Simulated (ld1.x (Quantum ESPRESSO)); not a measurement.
**Br: ultrasoft pseudisation with Wu–Cohen, scalar-relativistic reference atom.**

| Item | Value |
| --- | --- |
| Element | bromine (Br) |
| Generator | ld1.x (Quantum ESPRESSO) 7.5 |
| Type | ultrasoft |
| Functional | Wu–Cohen |
| Relativity | scalar-relativistic |
| Frozen core | [Ar] |
| Valence charge | 17 |
| Reference configuration | 3d10 4s2 4p4 (charge +1) |
| Partial waves | 4s (bound): rcut 1.10, rcutus 1.15 bohr; 4s channel at -1.5 Ry: rcut 1.10, rcutus 1.15 bohr; 4p (bound): rcut 1.60, rcutus 1.85 bohr; 4p channel at -0.6 Ry: rcut 1.60, rcutus 1.85 bohr; 3d (bound): rcut 0.80, rcutus 1.05 bohr; 3d channel at -1.5 Ry: rcut 0.80, rcutus 1.05 bohr; 4f channel at 0.35 Ry: rcut 1.55, rcutus 1.90 bohr |
| Local potential | all-electron potential smoothed inside 0.90 bohr (lloc = -2) |
| Core correction | Bessel-smoothed model core inside 0.65 bohr |
| Augmentation charge | PSQ, radius 0.85 bohr |

Question: Does this generation succeed?

Answer: No. ld1.x (Quantum ESPRESSO) 7.5 stopped with "chargeps: negative rho": the pseudo-density turned negative during the self-consistent test, most likely because a state had been found with a wrong node count and its wave set to zero before. Before that it printed "Warning: n=1, l=0 expected 0 nodes, found 1".

The run behind this lasted 0.73 s of wall time on one thread (processor not recorded).
